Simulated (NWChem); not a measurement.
```tsv
	SMILES	formula	geometry optimised at
A	[NH2][Cd][NH2]	CdN2H4	PBE-D3(BJ)/def2-SVP
B	[SiH3][InH2]	InSiH5	PBE0/def2-SVP
C	[CH3][InH][CH3]	C2H7In	PBE0/def2-SVP
D	O=CCO[SiH2]F	C2H5FO2Si	PBE0/def2-SVP
```

**Question.** Rank by lowest singlet excitation energy, lowest first, as NWChem gives it at PBE0/def2-SVP, TDA; def2 core potentials past Kr. Flexible species stand in one conformer each, which need not be the lowest.

**Answer.** B (4.02 eV), D (4.32 eV), C (4.65 eV), A (4.91 eV)
